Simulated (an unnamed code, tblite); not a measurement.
Forces on Ag(CNMe)Cl (C₂H₃AgClN) at its r2SCAN-D4/def2-SVP geometry. Total charge 0; singlet.

In the def2 sets Ag takes a core potential; there is no spin–orbit coupling. The xTB rows come from tblite. Another isomer (singlet) lies 0.52 eV lower at PBE0-D4/def2-TZVP; other spin states weren't run for this one.

GFN1-xTB (tblite), largest force 0.92 eV/Å:

```xyz
8
positions Å, forces eV/Å
Ag   -1.899    1.968    0.504   -0.221    0.227    0.058
C    -0.542    0.563    0.144    0.623   -0.655   -0.166
C     1.219   -1.263   -0.324    0.295   -0.311   -0.079
Cl   -3.457    3.576    0.917    0.142   -0.146   -0.038
N     0.254   -0.267   -0.068   -0.565    0.602    0.152
H     1.384   -1.352   -1.408   -0.072    0.057    0.244
H     0.871   -2.229    0.069    0.039    0.246   -0.075
H     2.168   -0.996    0.164   -0.241   -0.020   -0.096
```

GFN2-xTB (tblite), largest force 0.99 eV/Å:

```
Ag -0.526 0.542 0.139
C 0.673 -0.708 -0.180
C -0.256 0.261 0.068
Cl 0.506 -0.522 -0.134
N -0.005 0.023 0.003
H -0.108 0.092 0.288
H 0.019 0.310 -0.080
H -0.303 0.002 -0.104
```

PBE-D4/def2-TZVP (unnamed code), largest force 0.21 eV/Å:

```
Ag 0.006 -0.006 -0.002
C -0.035 0.024 0.008
C 0.143 -0.152 -0.038
Cl 0.063 -0.064 -0.016
N -0.128 0.149 0.035
H -0.013 0.010 0.042
H 0.006 0.043 -0.013
H -0.042 -0.003 -0.017
```

Wall-clock times with 8 atoms in the input: PBE-D4/def2-TZVP single point in the unnamed code, 2 s on 2 threads, on Intel Xeon 6975P-C. Time covers all that its run computed. The hosts were shared with other jobs. The unnamed code was a development build.
